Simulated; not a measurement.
`C[BH][Al]([CH3])[F]` + H₂S → `[CH3][Al]([F])[SH]` + `BC`  (cleavage of the Al–B bond)

Gas-phase electronic energies from the program, PBE0-D4/def2-TZVP geometries. CBS: MP2 limit from def2 TZ/QZ plus the TZ coupled-cluster correction, frozen cores. This one scheme is used for every species. DFT in def2-TZVPP. Each species was taken in one conformer, which may not be the lowest.

```csv
species,RPA@PBE/def2-TZVPP energy (Eh)
`C[BH][Al]([CH3])[F]`,-447.26521
H₂S,-399.03928
`[CH3][Al]([F])[SH]`,-780.37575
`BC`,-65.98303
```

Work out ΔE.

ΔE = (-780.37575) + (-65.98303) − (-447.26521) − (-399.03928) = -0.05429 Eh = -142.5 kJ/mol. CCSD(T)/CBS gives -151.4 kJ/mol.

Largest T1 diagnostic among the species: 0.011.

At CCSD(T), def2-SVP lies +8.9 kJ/mol from the extrapolated value and def2-TZVPP +2.0 kJ/mol. From PBE to PBE0 (25 % exact exchange), in def2-TZVPP and without D4, ΔE moves by −5.4 kJ/mol.

Wall times of runs on species here: PBE0-D4/def2-TZVP vibrational analysis (4 runs), 2.9 s to 2.5 min each. They ran on 2 to 4 threads of AMD EPYC 7R43 (where recorded). Some shared hosts; development build.
